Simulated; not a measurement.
Exchange energies: the exact (Fock) value of the Kohn-Sham orbitals and density-functional approximations, as 100 (|E| - |E exact|)/|E exact|, negative where the magnitude is too small. Species: Cd2+ [Kr] 4d10; Ru3+ [Kr] 4d5; Cs [Xe] 6s1; Hs+ [Rn] 5f14 6d5 7s2. All-electron calculation, non-relativistic Kohn-Sham, r2SCAN, spin-polarised, spherical densities, point nucleus; meta-GGA in the generalised Kohn-Sham scheme. Program: a radial shooting solver on a logarithmic mesh with Libxc functionals. Every spin shell is full or empty, so the densities are truly spherical. Functionals are evaluated on that one density, not self-consistently.

functional           Cd2+      Ru3+        Cs       Hs+
exact (hartree)  -148.556  -128.402  -184.064  -561.178
LDA                 -4.97     -5.19     -4.70     -3.33
B88                 -0.01     -0.02     0.00     +0.03
PBE                 -0.46     -0.49     -0.45     -0.35
AM05                -4.62     -4.80     -4.40     -3.19
EV93                -0.28     -0.23     -0.39     -0.59
TPSS                -0.29     -0.27     -0.34     -0.51
revTPSS             -0.93     -0.93     -0.95     -0.90
r2SCAN              -0.10     -0.09     -0.14     -0.26
Tao-Mo              -0.82     -0.81     -0.84     -0.84

Cost: 4 timed runs behind this took 0.27 to 0.54 s of wall time each, on one thread (processor not recorded).
